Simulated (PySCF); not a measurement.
C$_{4}$H$_{12}$GaN$_{2}$, charge +1, singlet, at a GFN2-xTB geometry (such geometries of metal compounds can be far from the true shape); PBE0/6-31G* (PySCF).

PySCF was given this input:
```python
from pyscf import gto, scf, dft

mol = gto.Mole()
mol.atom = '''
    Ga    0.273435    0.032364    0.081607
    N    -0.657871    1.861196    0.186526
    C    -0.716516    2.574585   -1.058971
    C    -0.221577    2.683591    1.281820
    H    -1.515062    3.320245   -0.978846
    H     0.204628    3.119337   -1.304142
    H    -0.973829    1.886890   -1.869539
    H     0.713213    3.224797    1.085484
    H    -0.993572    3.439292    1.461316
    H    -0.121467    2.076432    2.186600
    N    -0.048051   -1.944071   -0.378819
    C    -0.551507   -2.739721    0.705989
    C     1.043153   -2.571711   -1.072996
    H    -1.015260   -3.634384    0.276282
    H     0.224137   -3.085956    1.401661
    H    -1.322220   -2.184466    1.248038
    H     1.853496   -2.908741   -0.413466
    H     0.652100   -3.462655   -1.575580
    H     1.437486   -1.894431   -1.836644
'''
mol.basis = '6-31g*'
mol.charge = 1
mol.spin = 0
mol.verbose = 4
mol.build()

mf = dft.RKS(mol)
mf.xc = 'pbe0'
mf.kernel()
```

Task: What does PySCF print? Leave out banner, timings and long lists.

Result: 
```
PySCF version 2.14.0

[INPUT] verbose = 4
[INPUT] num. atoms = 19
[INPUT] num. electrons = 80
[INPUT] charge = 1
[INPUT] spin (= nelec alpha-beta = 2S) = 0
[INPUT] symmetry False subgroup None
[INPUT] Mole.unit = angstrom
[INPUT] Symbol           X                Y                Z      unit          X                Y                Z       unit  Magmom
[INPUT]  1 Ga     0.273435000000   0.032364000000   0.081607000000 AA    0.516717262870   0.061159096295   0.154214879847 Bohr   0.0
[INPUT]  2 N     -0.657871000000   1.861196000000   0.186526000000 AA   -1.243196015294   3.517150704136   0.352483055111 Bohr   0.0
[INPUT]  3 C     -0.716516000000   2.574585000000  -1.058971000000 AA   -1.354019003869   4.865260534413  -2.001165163857 Bohr   0.0
[INPUT]  4 C     -0.221577000000   2.683591000000   1.281820000000 AA   -0.418719845503   5.071252020348   2.422288740990 Bohr   0.0
[INPUT]  5 H     -1.515062000000   3.320245000000  -0.978846000000 AA   -2.863052241736   6.274353716457  -1.849750858126 Bohr   0.0
[INPUT]  6 H      0.204628000000   3.119337000000  -1.304142000000 AA    0.386690877417   5.894692620222  -2.464471207543 Bohr   0.0
[INPUT]  7 H     -0.973829000000   1.886890000000  -1.869539000000 AA   -1.840270102159   3.565705327181  -3.532916689193 Bohr   0.0
[INPUT]  8 H      0.713213000000   3.224797000000   1.085484000000 AA    1.347777238479   6.093983137319   2.051267472597 Bohr   0.0
[INPUT]  9 H     -0.993572000000   3.439292000000   1.461316000000 AA   -1.877578965036   6.499319942408   2.761487021445 Bohr   0.0
[INPUT] 10 H     -0.121467000000   2.076432000000   2.186600000000 AA   -0.229539363173   3.923887796283   4.132075143974 Bohr   0.0
[INPUT] 11 N     -0.048051000000  -1.944071000000  -0.378819000000 AA   -0.090803230011  -3.673761756709  -0.715864160782 Bohr   0.0
[INPUT] 12 C     -0.551507000000  -2.739721000000   0.705989000000 AA   -1.042197185781  -5.177322347720   1.334125856956 Bohr   0.0
[INPUT] 13 C      1.043153000000  -2.571711000000  -1.072996000000 AA    1.971273476018  -4.859829461531  -2.027668572754 Bohr   0.0
[INPUT] 14 H     -1.015260000000  -3.634384000000   0.276282000000 AA   -1.918563345226  -6.867990391501   0.522097313147 Bohr   0.0
[INPUT] 15 H      0.224137000000  -3.085956000000   1.401661000000 AA    0.423557544382  -5.831611672458   2.648755409484 Bohr   0.0
[INPUT] 16 H     -1.322220000000  -2.184466000000   1.248038000000 AA   -2.498633676422  -4.128042468424   2.358450013050 Bohr   0.0
[INPUT] 17 H      1.853496000000  -2.908741000000  -0.413466000000 AA    3.502599812977  -5.496723857294  -0.781337501819 Bohr   0.0
[INPUT] 18 H      0.652100000000  -3.462655000000  -1.575580000000 AA    1.232290405829  -6.543469613856  -2.977414687342 Bohr   0.0
[INPUT] 19 H      1.437486000000  -1.894431000000  -1.836644000000 AA    2.716454847897  -3.579955751886  -3.470754148326 Bohr   0.0

nuclear repulsion = 520.836659679813
number of shells = 72
number of NR pGTOs = 305
number of NR cGTOs = 140
basis = 6-31g*
ecp = {}

******** <class 'pyscf.dft.rks.RKS'> ********
method = RKS
initial guess = minao
damping factor = 0
level_shift factor = 0
DIIS = <class 'pyscf.scf.diis.CDIIS'>
diis_start_cycle = 1
diis_space = 8
diis_damp = 0
SCF conv_tol = 1e-09
SCF conv_tol_grad = None
SCF max_cycles = 50
direct_scf = True
direct_scf_tol = 1e-13
XC library pyscf.dft.libxc version 7.1.2
    S. Lehtola, C. Steigemann, M. J. T. Oliveira, and M. A. L. Marques,  SoftwareX 7, 1–5 (2018)
XC functionals = pbe0
    C. Adamo and V. Barone,  J. Chem. Phys. 110, 6158 (1999)
    M. Ernzerhof and G. E. Scuseria,  J. Chem. Phys. 110, 5029 (1999)
radial grids:
    Treutler-Ahlrichs [JCP 102, 346 (1995); DOI:10.1063/1.469408] (M4) radial grids

becke partition: Becke, JCP 88, 2547 (1988); DOI:10.1063/1.454033
pruning grids: <function nwchem_prune>
grids dens level: 3
symmetrized grids: False
atomic radii adjust function: <function treutler_atomic_radii_adjust>
small_rho_cutoff = 0
Set gradient conv threshold to 3.16228e-05
Initial guess from minao.
tot grids = 222880
init E= -2192.89512984484
  HOMO = -0.254262447132376  LUMO = -0.167242158427021  gap/eV = 2.36794
cycle= 1 E= -2192.75228719356  delta_E= 0.143  |g|= 0.637  |ddm|= 3.87
  HOMO = -0.375704247363882  LUMO = -0.306684372512067  gap/eV = 1.87813
cycle= 2 E= -2192.56042488572  delta_E= 0.192  |g|= 1.12  |ddm|= 2.19
  HOMO = -0.414662744135933  LUMO = -0.312825405029439  gap/eV = 2.77114
cycle= 3 E= -2192.8380499613  delta_E= -0.278  |g|= 0.197  |ddm|= 1.46
  HOMO = -0.395826911065778  LUMO = -0.295007857850302  gap/eV = 2.74343
cycle= 4 E= -2192.84617097945  delta_E= -0.00812  |g|= 0.056  |ddm|= 0.206
  HOMO = -0.399503063648645  LUMO = -0.295508322904232  gap/eV = 2.82984
cycle= 5 E= -2192.84688381193  delta_E= -0.000713  |g|= 0.00625  |ddm|= 0.0511
  HOMO = -0.399298658265154  LUMO = -0.295168119663054  gap/eV = 2.83354
cycle= 6 E= -2192.84686458102  delta_E= 1.92e-05  |g|= 0.0104  |ddm|= 0.0171
  HOMO = -0.39929824262817  LUMO = -0.295155034407292  gap/eV = 2.83388
cycle= 7 E= -2192.84689432569  delta_E= -2.97e-05  |g|= 0.00103  |ddm|= 0.0122
  HOMO = -0.399354304959314  LUMO = -0.29522111695318  gap/eV = 2.83361
cycle= 8 E= -2192.84689465441  delta_E= -3.29e-07  |g|= 0.000256  |ddm|= 0.00183
  HOMO = -0.399330328264166  LUMO = -0.295204464910185  gap/eV = 2.83341
cycle= 9 E= -2192.84689467373  delta_E= -1.93e-08  |g|= 7.93e-05  |ddm|= 0.000364
  HOMO = -0.399327374598684  LUMO = -0.295201304904457  gap/eV = 2.83341
cycle= 10 E= -2192.84689467629  delta_E= -2.56e-09  |g|= 1.71e-05  |ddm|= 0.000143
  HOMO = -0.399327880476431  LUMO = -0.295202567156459  gap/eV = 2.83339
cycle= 11 E= -2192.84689467649  delta_E= -2.01e-10  |g|= 1.13e-05  |ddm|= 5.93e-05
  HOMO = -0.399325717124219  LUMO = -0.295201198595782  gap/eV = 2.83337
Extra cycle  E= -2192.84689467646  delta_E= 3.18e-11  |g|= 1.78e-05  |ddm|= 3.06e-05
converged SCF energy = -2192.84689467646
```
